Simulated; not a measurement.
Task: Numerical settings for the astatine ion At2+, [Hg] 6p3. Calculated with a radial shooting solver on a logarithmic mesh with Libxc functionals: scalar-relativistic Kohn-Sham, PBE, spin-polarised, spherical densities, point nucleus; open shells are filled with parallel spins first (spin-orbit coupling, left out, can overturn this in heavy ions). The defaults (mesh step 0.008 in ln r, mesh end at 40 bohr or more with all orbitals vanishing there, Anderson mixing 0.5 over 9 steps, residual threshold near 1e-9 with the energy settled to 1e-9 hartree or 1e-11 of itself, here a cap of 86 iterations) give E = -22866.919 hartree and 6p at -24.014 eV in 15 iterations. Run on one thread of a shared host, so times are rough (Arm Neoverse V2): 0.33 s of CPU time, 0.33 s wall, 15 iterations on 2587 mesh points. One setting is changed at a time: mesh step in ln r 0.003; mesh step in ln r 0.12; mesh step in ln r 0.02; mesh end (bohr) 12; mesh end (bohr) 3; residual threshold 1e-05; residual threshold 0.1; mixing 1; linear mixing, mixing 0.5; linear mixing, mixing 0.8; mixing history 2; iteration cap 5. Which runs fail to converge, and which converge to a wrong energy?

Result: Not converged within the cap: mesh step in ln r 0.12; iteration cap 5. Settings that end as converged yet miss the energy by more than 1 mhartree: mesh end (bohr) 3 (+1.58 hartree).
